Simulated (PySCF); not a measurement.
Ionisation energy of At⁵⁵⁺ by level of theory

At⁵⁵⁺ [Ar] 3d10 4s2 (1S) → At⁵⁶⁺ [Ar] 3d10 4s1 (2S), as a difference of total energies. Computed with PySCF 2.14 in an uncontracted even-tempered set (18 s from 8 bohr⁻², ratio 2.5; 14 p from 10 bohr⁻², ratio 2.5; 7 d from 18 bohr⁻², ratio 2.5; 4 f from 46 bohr⁻², ratio 2.7; 4 g from 69 bohr⁻², ratio 2.7), with scalar relativity by spin-free X2C-1e. Correlated levels: outer shells: [Ne] frozen; virtual orbitals above 40 to 60 times the deepest correlated orbital energy dropped. The calculations carry no spin-orbit coupling.

| method | ionisation energy (eV) |
| --- | --- |
| UHF | 3567.2 |
| LDA | 3576.8 |
| PBE | 3578.0 |
| PBE0 | 3575.5 |
| r2SCAN | 3570.6 |
| M06 | 3573.2 |
| BHandHLYP | 3573.3 |
| MP2 (outer shells) | 3570.2 |
| SCS-MP2 (outer shells) | 3570.2 |

**Question.** How much does correlation contribute at MP2 (outer shells)?

**Answer.** 3570.2 − (3567.2) = 3.0 eV, measured against UHF.

Breit and QED terms and the two-electron picture change are absent.

For comparison: 3573 ± 5 eV (theoretical estimate listed by NIST; NIST Atomic Spectra Database, ionization energies).
